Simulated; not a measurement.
The numbers below are computed, except where a source is named.
Bk, configuration [Xe] 4f14 5d10 5f9.25 6s1.75 6p6 7s2 (fractional occupations, a model configuration). Code: a radial shooting solver on a logarithmic mesh with Libxc functionals. Model: scalar-relativistic Kohn-Sham, PBE, spin-polarised, spherical densities, finite nucleus; open shells are filled with parallel spins first (spin-orbit coupling, left out, can overturn this in heavy ions); Fermi nuclear charge, rms radius 5.82 fm (estimated from 0.836 A^(1/3) + 0.57 fm).

Normalised radial functions P(r) = r R(r), r in bohr:

```
   r/bohr * 6p down (the largest magnitude, 0.899, reaches the edge; | marks zero)
 0.002362                             *
 0.002794                             *
 0.003305                             |*
  0.00391                             |*
 0.004625                             |*
 0.005471                             |*
 0.006472                             |*
 0.007656                             | *
 0.009057                             | *
  0.01071                             |  *
  0.01278                             |  *
  0.01511                             |   *
  0.01788                             |   *
  0.02115                             |    *
  0.02502                             |    *
  0.02959                             |    *
  0.03501                             |   *
  0.04141                             |  *
  0.04899                             | *
  0.05795                            *|
  0.06855                          *  |
  0.08109                        *    |
  0.09592                      *      |
   0.1144                       *     |
   0.1353                         *   |
   0.1601                             |*
   0.1893                             |    *
    0.224                             |        *
   0.2649                             |        *
   0.3134                             |    *
   0.3708                            *|
   0.4386                    *        |
   0.5188               *             |
   0.6137                *            |
    0.726                       *     |
   0.8588                             |   *
    1.024                             |               *
    1.211                             |                       *
    1.433                             |                          *
    1.695                             |                         *
    2.005                             |                    *
    2.372                             |               *
    2.806                             |         *
    3.319                             |     *
    3.927                             |  *
    4.645                             |*
    5.495                             *
      6.5                             *
    7.751                             *
    9.169                             *
    10.85                             *
    12.83                             *
    15.18                             *
    17.95                             *
    21.24                             *
```

6p down: eigenvalue -22.671 eV, 4 radial nodes at r = 0.0554, 0.157, 0.359, 0.803 bohr, <r> = 1.71 bohr, 90 % of the charge inside 2.49 bohr.

Cost: the calculation behind this took 0.48 s (wall time) on one thread (processor not recorded).
